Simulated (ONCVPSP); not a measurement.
**Plane-wave convergence, ONCV potential for platinum (Pt)**

platinum (Pt), optimised norm-conserving Vanderbilt (ONCV), made with ONCVPSP 4.0.1 (PBE, scalar-relativistic). Core [Kr] 4d10 4f14, reference 5s2 5p6 5d9 6s0.75 6p0.25. Waves: 5s+6s: rc 1.80 bohr, ncon 4, nbas 7, qcut 5.4 1/bohr, 3 projectors, debl 3.2 Ha; 5p+6p: rc 1.65 bohr, ncon 4, nbas 9, qcut 6.7 1/bohr, 2 projectors; 5d: rc 1.65 bohr, ncon 4, nbas 8, qcut 11.5 1/bohr, local. Local part: the d channel. Core correction: Teter function, fcfact 4.3, rcfact 1.55.

Task: For each optimised wave give the share of its norm inside rc, the residual kinetic energy above qcut (Ha) and the cutoffs (Ha) for errors of 10, 1, 0.1 and 0.01 mHa per electron.

Result:

```csv
wave,norm inside rc,residual KE,10 mHa,1 mHa,0.1 mHa,0.01 mHa
5s,0.988,8.3e-05,6.4,8.2,14.0,37.9
6s,0.124,4.2e-04,5.3,11.7,31.0,51.9
s projector 3,0.110,2.9e-03,9.5,17.7,46.0,59.5
5p,0.915,1.7e-05,11.3,14.1,16.6,43.7
6p,0.016,6.3e-06,7.0,10.4,13.3,20.0
5d,0.569,8.6e-09,14.8,19.0,23.8,40.0
```

The occupied waves need 19 Ha and 31 Ha for 1 and 0.1 mHa. 2 of 4 tests not solved or not reliable.

Run time: the ONCVPSP run behind this took 3.5 s (wall time) on one thread (processor not recorded).
